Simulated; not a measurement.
Reactions of `FC(F)[SiH2][SiH3]`.

Program: an electronic-structure code. Geometries: PBE0-D4/def2-TZVP. ΔE: electronic, gas phase. CCSD(T)/CBS adds triple-zeta CCSD(T) − MP2 to the extrapolated MP2 energy (def2 sets, frozen cores). This one scheme is used for every species. Double bonds are as drawn, so ΔE can hold a change between cis and trans. DFT in def2-TZVPP. One conformer a species, not always the lowest. Close contacts that the SMILES don't draw, and that count in the energies: H···Al 2.01 Å in `[AlH2][SiH2][SiH2][SiH3]`.

```tsv
reaction	PBE0-D4 (kJ/mol)	r2SCAN-D4 (kJ/mol)	MP2/CBS(def2) (kJ/mol)
`FC(F)[SiH2][SiH3]` + `C=C=C(N)F` → `C=C=C(F)N[SiH3]` + `FC(F)[SiH3]`	-31	-38	-56
`FC(F)[SiH2][SiH3]` + `N=C(O)[SiH3]` → `N=C([SiH3])O[SiH3]` + `FC(F)[SiH3]`	-60	-70	-87
`FC(F)[SiH2][SiH3]` + `CO[SiH](O)O` → `CO[SiH](O)O[SiH3]` + `FC(F)[SiH3]`	-81	-91	-106
`FC(F)[SiH2][SiH3]` + ethanol → `CCOC(F)F` + disilane	-27	-30	-22
`FC(F)[SiH2][SiH3]` + `C/C=C/N` → `C/C([SiH3])=C\N` + `FC(F)[SiH3]`	0	-5	-18
`FC(F)[SiH2][SiH3]` + `N[SiH](O)O` → `N[SiH](O)[SiH2][SiH3]` + `OC(F)F`	80	92	110
`FC(F)[SiH2][SiH3]` + `O=C(O)O` → `O=C(O)O[SiH2][SiH3]` + difluoromethane	-101	-105	-117
`FC(F)[SiH2][SiH3]` + `C[SiH2][SiH](O)O` → `O[SiH](O)[SiH2][SiH3]` + `C[SiH2]C(F)F`	-17	-18	-17
`FC(F)[SiH2][SiH3]` + `C=COC=C` → `C=CO[SiH2][SiH3]` + `C=CC(F)F`	-134	-136	-152
`FC(F)[SiH2][SiH3]` + `C[SiH2][SiH2][AlH2]` → `[AlH2][SiH2][SiH2][SiH3]` + `C[SiH2]C(F)F`	-26	-26	-24
```

(1) Give the CCSD(T)/CBS values in the same order. (Estimate.)

Largest T1 diagnostic: 0.015, for `O=C(O)O[SiH2][SiH3]`.

## Answers

(1) Computed: -47, -79, -100, -23, -8, 103, -112, -16, -147, -22 kJ/mol.

Wall-clock times of runs on species here (5 to 14 atoms): PBE0-D4/def2-TZVPP single point (27 runs), 0.45 to 5.5 s each on 2 to 4 threads, plus one NVIDIA H100 GPU for 4 of the runs; PBE0-D4/def2-TZVP vibrational analysis (16 runs), 7 s to 4 min each on 2 to 4 threads. They ran on various AMD EPYC, Arm Neoverse and Intel Xeon processors (where recorded). Some hosts and some GPUs were shared with other jobs. The program was a development build.
